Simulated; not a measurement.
Rf X, 95 electrons, occupied as [Hg] 5f(5/2: 6, 7/2: 4) 6p(1/2: 2, 3/2: 3) (not the ground configuration).

Calculated with a radial shooting solver on a logarithmic mesh with Libxc functionals: Dirac Kohn-Sham, PBE, spin-unpolarised, spherical densities, finite nucleus; Fermi nuclear charge, rms radius 5.95 fm (estimated from 0.836 A^(1/3) + 0.57 fm).

Energy parts (eV):
| part | energy |
|---|---|
| total | -1052839.27 |
| kinetic | 1396959.11 |
| electron-nucleus | -2804091.70 |
| Hartree | 370614.57 |
| exchange-correlation | -16321.25 |

Orbitals (lengths in bohr, moments of r in powers of bohr):
orbital,occ.,eigenvalue (eV),<r^4>,<r^2>
1s1/2,2,-157269.5,9.894e-08,0.0001814
2s1/2,2,-30974.65,0.00001250,0.002613
2p1/2,2,-30065.00,6.794e-06,0.001736
2p3/2,4,-22873.79,0.00001646,0.002888
3s1/2,2,-8225.033,0.0004451,0.01705
3p1/2,2,-7793.408,0.0003664,0.01506
3p3/2,4,-6084.438,0.0006946,0.02105
3d3/2,4,-5407.410,0.0004255,0.01555
3d5/2,6,-5089.979,0.0005050,0.01710
4s1/2,2,-2349.647,0.008532,0.07723
4p1/2,2,-2144.826,0.008383,0.07568
4p3/2,4,-1672.511,0.01467,0.1006
4d3/2,4,-1351.004,0.01435,0.09702
4d5/2,6,-1269.254,0.01656,0.1044
4f5/2,6,-845.9475,0.01463,0.09240
4f7/2,8,-822.6990,0.01564,0.09574
5s1/2,2,-668.4333,0.1320,0.3081
5p1/2,2,-581.1366,0.1486,0.3244
5p3/2,4,-453.3725,0.2593,0.4287
5d3/2,4,-325.1203,0.3664,0.4995
5d5/2,6,-306.0686,0.4254,0.5381
5f5/2,6,-158.7406,1.072,0.8077
5f7/2,4,-155.1373,1.157,0.8393
6s1/2,2,-209.2465,2.268,1.283
6p1/2,2,-178.9420,2.987,1.464
6p3/2,3,-150.9862,5.143,1.930

The highest occupied level is 6p3/2 at -150.99 eV. The density falls to 0.001 e/bohr^3 at r = 2.60 bohr. The electron density at the nucleus is 1.719e+07 e/bohr^3.

The calculation behind this took 0.25 s on one thread (processor not recorded).
